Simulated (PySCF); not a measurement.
# Steps of a relaxation of Tl(CN)3

Tl(CN)3 (singlet). PySCF 2.14.0, RKS PBE0, Tl def2-SVP with ECP60, C def2-SVP, N def2-SVP; non-relativistic Hamiltonian with scalar-relativistic core potentials where named; density fitting; no spin-orbit coupling. Origin of the start: template. Columns: position (Å) and force (eV/Å). Energies are counted from the last step; some of the 18 steps are shown. Forces carry noise of the integration grid, about 0.01 to 0.03 eV/Å.

Run from Python with OMP_NUM_THREADS=2. Where DIIS fails, smearing, a level shift and second-order steps follow.
It took 65 s on 2 threads of Arm Neoverse V1 (shared host), from the converged density of the start.

```xyz
7
step 0  E = 1.245 eV
Tl   -0.2630    0.0000    0.0000     1.91    0.00    0.00
C    -0.2630    0.0000    2.2325    -1.15    0.00   -0.36
N    -0.2630    0.0000    3.4025     0.15    0.00   -1.11
C    -0.2630    0.0000   -2.2325    -1.15    0.00    0.36
N    -0.2630    0.0000   -3.4025     0.15    0.00    1.11
C     1.9695    0.0000    0.0000     0.93    0.00    0.00
N     3.1395    0.0000    0.0000    -0.84    0.00    0.00
```

```xyz
7
step 6  E = 0.076 eV
Tl    0.3541    0.0000    0.0000    -0.06    0.00    0.00
C    -0.5627    0.0000    1.9172     0.02    0.00    1.00
N    -0.7930    0.0000    3.0631     0.02    0.00   -1.04
C    -0.5627    0.0000   -1.9172     0.02    0.00   -1.00
N    -0.7930    0.0000   -3.0631     0.02    0.00    1.04
C     2.4934    0.0000    0.0000     0.46    0.00    0.00
N     3.6576    0.0000    0.0000    -0.48    0.00    0.00
```

```xyz
7
step 11  E = 0.010 eV
Tl    0.4950    0.0000    0.0000     0.01    0.00    0.00
C    -0.5214    0.0000    1.8670    -0.38    0.00    0.80
N    -1.0347    0.0000    2.9156     0.37    0.00   -0.83
C    -0.5214    0.0000   -1.8670    -0.38    0.00   -0.80
N    -1.0347    0.0000   -2.9156     0.37    0.00    0.83
C     2.6254    0.0000    0.0000     0.00    0.00    0.00
N     3.7856    0.0000    0.0000     0.00    0.00    0.00
```

Where does the relaxation end?

It converges at step 17 in D3h:
```xyz
7
step 17  E = 0
Tl    0.5431    0.0000    0.0000
C    -0.5216    0.0000    1.8408
N    -1.1023    0.0000    2.8451
C    -0.5216    0.0000   -1.8408
N    -1.1023    0.0000   -2.8451
C     2.6692    0.0000    0.0000
N     3.8293    0.0000    0.0000
```

How did the contacts change?


```csv
contact,start (Å),end (Å)
Tl1–C2 (CN),2.232,2.127
Tl1–C4 (CN),2.232,2.127
Tl1–C6 (CN),2.232,2.126
```
